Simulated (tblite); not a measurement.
C₆H₁₀FO₂P.
Numbering: `[CH3:1][O:2][C:3](=[O:4])/[P:5]=[C:6](/[F:7])[CH:8]([CH3:9])[CH3:10]` (hydrogens: H11, H12, H13 on C1; H14 on C8; H15, H16, H17 on C9; H18, H19, H20 on C10)

Structure optimised with GFN2-xTB, isolated species.

Task: List the bond lengths, angles and torsions at this level.

Result: 
| bond | length (pm) | order |
| --- | --- | --- |
| C1–O2 | 142.3 | single |
| O2–C3 | 133.0 | single |
| C3=O4 | 120.2 | double |
| C3–P5 | 185.1 | single |
| P5=C6 | 169.0 | double |
| C6–F7 | 135.4 | single |
| C6–C8 | 149.4 | single |
| C8–C9, C8–C10 | 153.3 | single |
| C1–H11, C1–H12, C1–H13 | 109.0 | single |
| C8–H14 | 109.1 | single |
| C9–H15 and 5 like bonds | 108.8 | single |

Bonds in one row agree within 1 pm and their mean is given. Orders are formal, as drawn. A selection of angles:
| angle | degrees |
| --- | --- |
| C1–O2–C3 | 117.3 |
| O2–C3–O4 | 125.0 |
| O2–C3–P5 | 104.0 |
| O4–C3–P5 | 131.1 |
| C3–P5–C6 | 103.2 |
| P5–C6–F7 | 112.8 |
| P5–C6–C8 | 135.0 |
| F7–C6–C8 | 112.1 |
| C6–C8–C9 | 109.2 |
| C9–C8–C10 | 110.7 |

Torsions: C1–O2–C3–O4 0° (synperiplanar); O2–C3–P5–C6 180° (antiperiplanar); C3–P5–C6–F7 180° (antiperiplanar); P5–C6–C8–C9 -119° (anticlinal).

The 2 C–P bonds span 1.690 Å (P5=C6, drawn double) to 1.851 Å (C3–P5, drawn single), a spread of 0.161 Å. Of the pairs four or more bonds apart, O4···H14 is among the closest relative to their van der Waals radii: 2.12 Å, 78 % of the sum of Bondi's values. The C–O distances run from 1.202 Å (C3=O4, drawn double) to 1.423 Å (C1–O2, drawn single), a spread of 0.221 Å. O2 (oxygen singly bound to a carbonyl carbon) is bent (angle 117.3°). The C–C distances run from 1.494 Å (C6–C8, drawn single) to 1.533 Å (C8–C9, drawn single), a spread of 0.039 Å.

Point group: Cs (tolerance 0.08 Å). Its lowest GFN2-xTB frequency is 14i cm⁻¹, too small to tell a flat minimum from a shallow saddle. One conformer, not necessarily the lowest. 3 starts were optimised and ended at 0.00, 0.04 and 0.10 kcal/mol (GFN2-xTB); the lowest of these is shown.

All values are computed, not measured.

Wall time of the runs with 20 atoms in the input: GFN2-xTB geometry optimisation, 0.35 s; GFN2-xTB harmonic vibrations run, 0.71 s. They ran on one thread of Arm Neoverse V2. This isn't a like-for-like benchmark. The hosts were shared with other jobs, which can slow a run.
